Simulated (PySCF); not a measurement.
Computed with ωB97X-D3(BJ)/def2-TZVP // B3LYP-D3(BJ)/def2-TZVP run with PySCF.

```python
import json, numpy as np
from pyscf import gto, dft
from fastk import lowrank_exchange
atoms = """
O      0.373962    -2.333270     0.337116
C      0.185670    -1.158456     0.167374
C      1.233541    -0.050203     0.314265
C      0.465318     1.198622    -0.008481
C     -0.809972     0.951786    -0.302216
C     -1.143702    -0.510322    -0.233280
H      1.647773    -0.064393     1.327236
H      2.071382    -0.240804    -0.363667
H      0.914389     2.182447     0.001380
H     -1.537895     1.707802    -0.563449
H     -1.912036    -0.753398     0.507312
H     -1.488429    -0.929810    -1.183592
"""
def scf(charge, spin, dm0=None):
    mol = gto.M(atom=atoms, basis='def2-tzvp', ecp={}, charge=charge, spin=spin, verbose=4, max_memory=5040)
    mf = dft.KS(mol, xc='wb97x-d3bj').density_fit(auxbasis="def2-universal-jkfit")
    mf.grids.level = 3
    mf.conv_tol = 1e-8
    mf.max_cycle = 60
    mf.kernel(dm0)
    if not mf.converged:
        mf = mf.newton().run(mf.mo_coeff, mf.mo_occ).undo_soscf()
    return mf
mf = scf(0, 0)
lowrank_exchange(mf)  # same exchange matrices as the stock routine, built faster for response steps
e, occ = np.ravel(mf.mo_energy), np.ravel(mf.mo_occ)
ev = 27.211386245988
occupied, empty = np.sort(e[occ > 0]) * ev, np.sort(e[occ == 0]) * ev
print("highest occupied levels (eV):", np.round(occupied[-6:], 3))
print("lowest empty levels (eV):", np.round(empty[:6], 3))
res = dict(converged=bool(mf.converged), energy=mf.e_tot, dispersion=float(mf.get_dispersion()) if mf.do_disp() else 0.0, nlc=bool(mf.do_nlc()), nao=mf.mol.nao, cycles=mf.cycles,
           occupied=occupied[-8:].tolist(), empty=empty[:8].tolist(), dipole=mf.dip_moment().tolist(), s2=float(mf.spin_square()[0]),
           mulliken=mf.mulliken_pop(verbose=3)[1].tolist(), meta_lowdin=mf.mulliken_meta(verbose=3)[1].tolist())
mf.grids = dft.gen_grid.Grids(mf.mol).set(level=1).build()  # coarser grid for the response steps
for singlet, n in ((True, 6), (False, 3)):
    td = mf.TDA(); td.singlet = singlet; td.nstates = n; td.conv_tol = 1e-4; td.kernel(); td.analyze(verbose=3)
    res["singlets" if singlet else "triplets"] = dict(e=(td.e * ev).tolist(), converged=np.ravel(td.converged).tolist(), f=td.oscillator_strength().tolist() if singlet else None)
dm = mf.make_rdm1()
res["vertical"] = []
for charge, spin in [(1, 1)]:
    ion = scf(charge, spin, np.array([dm / 2, dm / 2]) if dm.ndim == 2 else dm.sum(0))
    res["vertical"].append(dict(charge=charge, spin=spin, energy=ion.e_tot, converged=bool(ion.converged), s2=float(ion.spin_square()[0]), homo=float(np.ravel(ion.mo_energy)[np.ravel(ion.mo_occ) > 0].max() * ev)))
json.dump(res, open("result.json", "w"))
```

Output (fastk is a local helper that only speeds up exchange builds; the second block of atomic charges is the meta-Löwdin one):

```
nuclear repulsion = 217.887443319926
number of shells = 90
number of NR pGTOs = 324
number of NR cGTOs = 222
basis = def2-tzvp
ecp = {}

******** <class 'pyscf.df.df_jk.DFRKS'> ********
method = DFRKS
initial guess = minao
damping factor = 0
level_shift factor = 0
DIIS = <class 'pyscf.scf.diis.CDIIS'>
diis_start_cycle = 1
diis_space = 8
diis_damp = 0
SCF conv_tol = 1e-08
SCF conv_tol_grad = None
SCF max_cycles = 60
direct_scf = False
XC library pyscf.dft.libxc version 7.1.2
    S. Lehtola, C. Steigemann, M. J. T. Oliveira, and M. A. L. Marques,  SoftwareX 7, 1–5 (2018)
XC functionals = wb97x-d3bj
    N. Mardirossian and M. Head-Gordon,  Phys. Chem. Chem. Phys. 16, 9904–9924 (2014)
radial grids:
    Treutler-Ahlrichs [JCP 102, 346 (1995); DOI:10.1063/1.469408] (M4) radial grids

becke partition: Becke, JCP 88, 2547 (1988); DOI:10.1063/1.454033
grids dens level: 3
symmetrized grids: False
small_rho_cutoff = 0
Initial guess from minao.
tot grids = 143520
******** <class 'pyscf.df.df.DF'> ********
auxbasis = def2-universal-jkfit
Create RSH-DF object <pyscf.df.df.DF object at 0xd7396e2d0d0> for omega=0.3
******** <class 'pyscf.df.df.DF'> ********
auxbasis = auxmol.basis = def2-universal-jkfit
Calc dispersion correction with DFTD3.
Parameters: xc=wb97x, version=d3bj, atm=False
init E= -270.672117925363
  HOMO = -0.27658633609628  LUMO = -0.0487359170646435  gap/eV = 6.20013
cycle= 1 E= -269.414823041384  delta_E= 1.26  |g|= 0.82  |ddm|= 2.76
  HOMO = -0.21519022278946  LUMO = 0.066088794625254  gap/eV = 7.65399
cycle= 2 E= -269.302175139115  delta_E= 0.113  |g|= 1.22  |ddm|= 5.58
  HOMO = -0.345204249196853  LUMO = 0.0577572968572078  gap/eV = 10.96514
cycle= 3 E= -269.555212327133  delta_E= -0.253  |g|= 0.0567  |ddm|= 3.61
  HOMO = -0.354262524072455  LUMO = 0.0605027399971994  gap/eV = 11.28634
cycle= 4 E= -269.556081500735  delta_E= -0.000869  |g|= 0.0312  |ddm|= 0.113
  HOMO = -0.35343400676398  LUMO = 0.0639147542082803  gap/eV = 11.35664
cycle= 5 E= -269.556354349143  delta_E= -0.000273  |g|= 0.00686  |ddm|= 0.0488
  HOMO = -0.354265233016145  LUMO = 0.0636989919099058  gap/eV = 11.37339
cycle= 6 E= -269.556375823799  delta_E= -2.15e-05  |g|= 0.00182  |ddm|= 0.0369
  HOMO = -0.354592764422261  LUMO = 0.063494067785733  gap/eV = 11.37672
cycle= 7 E= -269.556378061489  delta_E= -2.24e-06  |g|= 0.000512  |ddm|= 0.0208
  HOMO = -0.354556164598336  LUMO = 0.0636124273402778  gap/eV = 11.37895
cycle= 8 E= -269.556378185204  delta_E= -1.24e-07  |g|= 0.000189  |ddm|= 0.00432
  HOMO = -0.354609076958541  LUMO = 0.0635805218684169  gap/eV = 11.37952
cycle= 9 E= -269.556378197454  delta_E= -1.22e-08  |g|= 3.39e-05  |ddm|= 0.00189
  HOMO = -0.354610418540095  LUMO = 0.063583083768517  gap/eV = 11.37962
cycle= 10 E= -269.556378198253  delta_E= -7.98e-10  |g|= 6.28e-06  |ddm|= 0.000412
  HOMO = -0.354610415934911  LUMO = 0.0635825093119244  gap/eV = 11.37961
Extra cycle  E= -269.556378198287  delta_E= -3.42e-11  |g|= 3.81e-06  |ddm|= 3.49e-05
converged SCF energy = -269.556378198287
highest occupied levels (eV): [-14.215 -13.83  -13.006 -12.892  -9.885  -9.649]
lowest empty levels (eV): [1.73  2.299 3.092 3.967 4.027 4.835]
Calc dispersion correction with DFTD3.
Parameters: xc=wb97x, version=d3bj, atm=False
Dipole moment(X, Y, Z, Debye): -0.44626,  2.78425, -0.40226
 ** Mulliken atomic charges  **
charge of    0O =     -0.26845
charge of    1C =      0.08958
charge of    2C =     -0.10076
charge of    3C =     -0.18234
charge of    4C =     -0.18237
charge of    5C =     -0.10067
charge of    6H =      0.12176
charge of    7H =      0.12177
charge of    8H =      0.12899
charge of    9H =      0.12900
charge of   10H =      0.12176
charge of   11H =      0.12174
 ** Mulliken atomic charges  **
charge of    0O =     -0.41252
charge of    1C =      0.40718
charge of    2C =     -0.25876
charge of    3C =     -0.12520
charge of    4C =     -0.12521
charge of    5C =     -0.25876
charge of    6H =      0.13365
charge of    7H =      0.13365
charge of    8H =      0.11933
charge of    9H =      0.11933
charge of   10H =      0.13365
charge of   11H =      0.13365
tot grids = 45912

******** <class 'pyscf.tdscf.rks.TDA'> for <class 'pyscf.df.df_jk.DFRKS'> ********
nstates = 6 singlet
deg_eia_thresh = 1.000e-03
wfnsym = None
conv_tol = 0.0001
eigh lindep = 1e-12
eigh level_shift = 0
eigh max_cycle = 100

Excitation energies (eV)
[4.40534495 6.59183748 7.04351966 7.67579129 8.01529971 8.17742459]

** Singlet excitation energies and oscillator strengths **
Excited State   1:      4.40534 eV    281.44 nm  f=0.0000
Excited State   2:      6.59184 eV    188.09 nm  f=0.0002
Excited State   3:      7.04352 eV    176.03 nm  f=0.0013
Excited State   4:      7.67579 eV    161.53 nm  f=0.2594
Excited State   5:      8.01530 eV    154.68 nm  f=0.1644
Excited State   6:      8.17742 eV    151.62 nm  f=0.0000

******** <class 'pyscf.tdscf.rks.TDA'> for <class 'pyscf.df.df_jk.DFRKS'> ********
nstates = 3 triplet
deg_eia_thresh = 1.000e-03
wfnsym = None
conv_tol = 0.0001
eigh lindep = 1e-12
eigh level_shift = 0
eigh max_cycle = 100

Excitation energies (eV)
[3.88172977 4.49408919 5.83750998]

** Triplet excitation energies and oscillator strengths **
Excited State   1:      3.88173 eV    319.40 nm  f=0.0000
Excited State   2:      4.49409 eV    275.88 nm  f=0.0000
Excited State   3:      5.83751 eV    212.39 nm  f=0.0000

nuclear repulsion = 217.887443319926
number of shells = 90
number of NR pGTOs = 324
number of NR cGTOs = 222
basis = def2-tzvp
ecp = {}

******** <class 'pyscf.df.df_jk.DFUKS'> ********
method = DFUKS
initial guess = minao
damping factor = 0
level_shift factor = 0
DIIS = <class 'pyscf.scf.diis.CDIIS'>
diis_start_cycle = 1
diis_space = 8
diis_damp = 0
SCF conv_tol = 1e-08
SCF conv_tol_grad = None
SCF max_cycles = 60
direct_scf = False
number electrons alpha = 22  beta = 21
XC library pyscf.dft.libxc version 7.1.2
    S. Lehtola, C. Steigemann, M. J. T. Oliveira, and M. A. L. Marques,  SoftwareX 7, 1–5 (2018)
XC functionals = wb97x-d3bj
    N. Mardirossian and M. Head-Gordon,  Phys. Chem. Chem. Phys. 16, 9904–9924 (2014)
radial grids:
    Treutler-Ahlrichs [JCP 102, 346 (1995); DOI:10.1063/1.469408] (M4) radial grids

becke partition: Becke, JCP 88, 2547 (1988); DOI:10.1063/1.454033
grids dens level: 3
symmetrized grids: False
small_rho_cutoff = 0
tot grids = 143520
******** <class 'pyscf.df.df.DF'> ********
auxbasis = def2-universal-jkfit
Create RSH-DF object <pyscf.df.df.DF object at 0xd736d2815d0> for omega=0.3
******** <class 'pyscf.df.df.DF'> ********
auxbasis = auxmol.basis = def2-universal-jkfit
Calc dispersion correction with DFTD3.
Parameters: xc=wb97x, version=d3bj, atm=False
init E= -269.556378198287
  alpha nocc = 22  HOMO = -0.35461075926862  LUMO = 0.0635826681586344
  beta  nocc = 21  HOMO = -0.363262341089947  LUMO = -0.354610759268618

WARN: HOMO -0.35461075926862 >= LUMO -0.354610759268618

cycle= 1 E= -269.130303857403  delta_E= 0.426  |g|= 0.371  |ddm|= 1.68
  alpha nocc = 22  HOMO = -0.566228686130561  LUMO = -0.301883062334781
  beta  nocc = 21  HOMO = -0.565603213226911  LUMO = -0.491585171643205
  HOMO = -0.565603213227  LUMO = -0.491585171643  gap/eV = 2.01413
cycle= 2 E= -269.139999823198  delta_E= -0.0097  |g|= 0.431  |ddm|= 1.38
  alpha nocc = 22  HOMO = -0.573666421190175  LUMO = -0.225449031577288
  beta  nocc = 21  HOMO = -0.572870562706797  LUMO = -0.385480879873267
  HOMO = -0.572870562707  LUMO = -0.385480879873  gap/eV = 5.09913
cycle= 3 E= -269.201190012295  delta_E= -0.0612  |g|= 0.0799  |ddm|= 0.228
  alpha nocc = 22  HOMO = -0.560907153061173  LUMO = -0.19720756319709
  beta  nocc = 21  HOMO = -0.560215905580616  LUMO = -0.35973457284404
  HOMO = -0.560215905581  LUMO = -0.359734572844  gap/eV = 5.45537
cycle= 4 E= -269.203977777206  delta_E= -0.00279  |g|= 0.0287  |ddm|= 0.0765
  alpha nocc = 22  HOMO = -0.558967493993052  LUMO = -0.197075164297424
  beta  nocc = 21  HOMO = -0.558383772872673  LUMO = -0.350660798304279
  HOMO = -0.558383772873  LUMO = -0.350660798304  gap/eV = 5.65243
cycle= 5 E= -269.204759638598  delta_E= -0.000782  |g|= 0.0104  |ddm|= 0.063
  alpha nocc = 22  HOMO = -0.559569826006477  LUMO = -0.197754213868286
  beta  nocc = 21  HOMO = -0.559024068032294  LUMO = -0.348973811908174
  HOMO = -0.559024068032  LUMO = -0.348973811908  gap/eV = 5.71576
cycle= 6 E= -269.204999765178  delta_E= -0.00024  |g|= 0.00559  |ddm|= 0.0281
  alpha nocc = 22  HOMO = -0.557973022232865  LUMO = -0.198912302224755
  beta  nocc = 21  HOMO = -0.557450885182188  LUMO = -0.34822444792065
  HOMO = -0.557450885182  LUMO = -0.348224447921  gap/eV = 5.69334
cycle= 7 E= -269.205091065412  delta_E= -9.13e-05  |g|= 0.00238  |ddm|= 0.0161
  alpha nocc = 22  HOMO = -0.558411634070083  LUMO = -0.199235285506099
  beta  nocc = 21  HOMO = -0.557879602224698  LUMO = -0.347994005860048
  HOMO = -0.557879602225  LUMO = -0.34799400586  gap/eV = 5.71128
cycle= 8 E= -269.205107915264  delta_E= -1.68e-05  |g|= 0.000746  |ddm|= 0.00689
  alpha nocc = 22  HOMO = -0.558266207259713  LUMO = -0.199239005581877
  beta  nocc = 21  HOMO = -0.557727633091517  LUMO = -0.347958954499383
  HOMO = -0.557727633092  LUMO = -0.347958954499  gap/eV = 5.70810
cycle= 9 E= -269.205109238591  delta_E= -1.32e-06  |g|= 0.000215  |ddm|= 0.00223
  alpha nocc = 22  HOMO = -0.558241421330635  LUMO = -0.199229822000508
  beta  nocc = 21  HOMO = -0.557698498549346  LUMO = -0.34795086689784
  HOMO = -0.557698498549  LUMO = -0.347950866898  gap/eV = 5.70752
cycle= 10 E= -269.205109360545  delta_E= -1.22e-07  |g|= 8.12e-05  |ddm|= 0.000653
  alpha nocc = 22  HOMO = -0.558244725866729  LUMO = -0.199205811050195
  beta  nocc = 21  HOMO = -0.557699414830374  LUMO = -0.347935566522647
  HOMO = -0.55769941483  LUMO = -0.347935566523  gap/eV = 5.70797
cycle= 11 E= -269.205109383656  delta_E= -2.31e-08  |g|= 3.08e-05  |ddm|= 0.000264
  alpha nocc = 22  HOMO = -0.558248236976016  LUMO = -0.199212150775253
  beta  nocc = 21  HOMO = -0.557702211782235  LUMO = -0.347941210322801
  HOMO = -0.557702211782  LUMO = -0.347941210323  gap/eV = 5.70789
cycle= 12 E= -269.205109386642  delta_E= -2.99e-09  |g|= 1.63e-05  |ddm|= 8.96e-05
  alpha nocc = 22  HOMO = -0.558249030575755  LUMO = -0.199208368388181
  beta  nocc = 21  HOMO = -0.557702933253122  LUMO = -0.347940416117119
  HOMO = -0.557702933253  LUMO = -0.347940416117  gap/eV = 5.70793
Extra cycle  E= -269.205109387074  delta_E= -4.31e-10  |g|= 1.05e-05  |ddm|= 3.21e-05
converged SCF energy = -269.205109387074  <S^2> = 0.75796235  2S+1 = 2.0079466
```

Cost: around 7 core-minutes (rough).
